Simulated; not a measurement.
Ho V, configuration [Kr] 4d10 4f(5/2: 6, 7/2: 4) 5s2 5p(1/2: 2, 3/2: 3) (not the ground configuration). Calculated with a radial shooting solver on a logarithmic mesh with Libxc functionals: Dirac Kohn-Sham, PBE, spin-unpolarised, spherical densities, finite nucleus; Fermi nuclear charge, rms radius 5.2022 fm.

Radial electron density D(r) = 4 pi r^2 rho(r):

r (bohr)  D(r) (e/bohr)
0.002603          21.73
0.002982          26.18
0.003444          31.64
0.003946          37.50
0.004521          44.02
0.005221          51.54
0.005981          59.04
0.006853          66.66
0.007914          74.48
0.009067          81.17
0.01039           86.68
0.012             90.72
0.01374           92.48
0.01575           92.14
0.01819           89.80
0.02083           86.49
0.02387           83.31
0.02757           81.68
0.03158           83.18
0.03618           88.35
0.04179           97.36
0.04788           107.3
0.05485           115.7
0.06335           119.6
0.07258           116.7
0.08315           108.4
0.09603           97.83
0.11              91.45
0.126             92.05
0.1456            99.17
0.1668            106.0
0.1911            105.5
0.2207            93.20
0.2528            74.17
0.2896            56.69
0.3345            48.11
0.3832            50.04
0.4391            55.49
0.5071            56.84
0.5809            50.77
0.6656            40.01
0.7686            28.48
0.8806            20.54
1.009             15.67
1.165             12.36
1.335             9.632
1.529             6.846
1.766             4.125
2.024             2.175
2.318            0.9657
2.677            0.3325
3.068           0.09721
3.514           0.02218
4.059          0.003425
4.65          0.0004277

D(r) has 4 maxima, at r = 0.0144, 0.0639, 0.178, 0.483 bohr, and minima at 0.0278, 0.116, 0.345 bohr, inside which lie 2.02, 11.16, 29.53 electrons.

Timing: the run behind this took 0.19 s (wall time) on one thread (processor not recorded).
